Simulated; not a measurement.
All-electron atom: Ba I in [Kr] 4d10 5p6 6s2 5d2 (not the ground configuration). Calculated with a radial shooting solver on a logarithmic mesh with Libxc functionals: Dirac Kohn-Sham, PBE, spin-unpolarised, spherical densities, finite nucleus; open shells fill j = l - 1/2 first; Fermi nuclear charge, rms radius 4.8378 fm.

Unscreened Slater integrals over Kohn-Sham orbitals (hartree). Large and small components are both included. Empty in this configuration: 5d5/2.

integral            value
F0(6s1/2,6s1/2)   0.20757
F0(6s1/2,5d3/2)   0.24037
G2(6s1/2,5d3/2)  0.069187
F0(6s1/2,5p3/2)   0.25802
G1(6s1/2,5p3/2)  0.020034
F0(6s1/2,5p1/2)   0.25922
G1(6s1/2,5p1/2)  0.017771
F0(6s1/2,5d5/2)   0.23931
G2(6s1/2,5d5/2)  0.071349
F0(5d3/2,5d3/2)   0.32013
F2(5d3/2,5d3/2)   0.16362
F0(5d3/2,5p3/2)   0.37650
F2(5d3/2,5p3/2)   0.17804
G1(5d3/2,5p3/2)   0.20576
G3(5d3/2,5p3/2)   0.12693
F0(5d3/2,5p1/2)   0.38065
G1(5d3/2,5p1/2)   0.19535
F0(5d3/2,5d5/2)   0.31725
F2(5d3/2,5d5/2)   0.16200
G2(5d3/2,5d5/2)   0.16195
G4(5d3/2,5d5/2)   0.10613
F0(5p3/2,5p3/2)   0.48204
F2(5p3/2,5p3/2)   0.26040
F0(5p3/2,5p1/2)   0.49177
G2(5p3/2,5p1/2)   0.26423
F0(5p3/2,5d5/2)   0.37173
F2(5p3/2,5d5/2)   0.17396
G1(5p3/2,5d5/2)   0.19863
G3(5p3/2,5d5/2)   0.12258
F0(5p1/2,5p1/2)   0.50232
F0(5p1/2,5d5/2)   0.37570
G3(5p1/2,5d5/2)   0.11632
F0(5d5/2,5d5/2)   0.31444
F2(5d5/2,5d5/2)   0.16049
F4(5d5/2,5d5/2)   0.10513

The calculation behind this took 0.13 s (wall time) on one thread (processor not recorded).
